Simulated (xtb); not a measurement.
thiooxirane (C$_{2}$H$_{4}$S), singlet, geometry from GFN2-xTB, atoms displaced at random by about 0.06 Å a coordinate; GFN2-xTB (xtb).

Starting point, a job that works:

xtb was given this input:
```
$ xtb mol.xyz --gfn 2 --chrg 0 --uhf 0 --ohess --json

# file mol.xyz
7

C      0.04320824    -0.73102988    -0.75132719
S     -0.06043350     0.04768253     0.84432045
C      0.05369976     0.75131819    -0.79074502
H     -0.89591600    -1.31546915    -1.13706999
H      0.87824430    -1.25251241    -1.07806262
H      0.94171533     1.38528679    -1.11174169
H     -0.86392664     1.35952049    -1.03479460
```

It converges to -9.53497 Eh.

Edit:
```diff
-$ xtb mol.xyz --gfn 2 --chrg 0 --uhf 0 --ohess --json
+$ xtb mol.xyz --gfn 3 --chrg 0 --uhf 0 --ohess --json
```

**Question.** What does the program do after this edit?

**Answer.** --gfn 3 names no method. The program accepts it and gives the same energy as the correct input, -9.53497 Eh, so here the slip does no harm.

Edit:
```diff
-$ xtb mol.xyz --gfn 2 --chrg 0 --uhf 0 --ohess --json
+$ xtb mol.xyz --gfn 2 --chrg 0 --uhf 0 --ohess --charge=0 --json
```

**Question.** What does the program do after this edit?

**Answer.** An option is misspelt. The program ignores the option; the run is otherwise unchanged.

Edit:
```diff
-$ xtb mol.xyz --gfn 2 --chrg 0 --uhf 0 --ohess --json
+$ xtb mol.xyz --gfn 2 --chrg 0 --uhf 0 --hess --json
```

**Question.** What happens when this is run?

**Answer.** --hess was run on a geometry that wasn't optimised. The run ends without an error, but with the wrong result: -9.52242 Eh against -9.53497 Eh for the correct input (7.88 kcal/mol). Signs: gradient norm 0.099 Eh/bohr in place of 0.000 Eh/bohr.
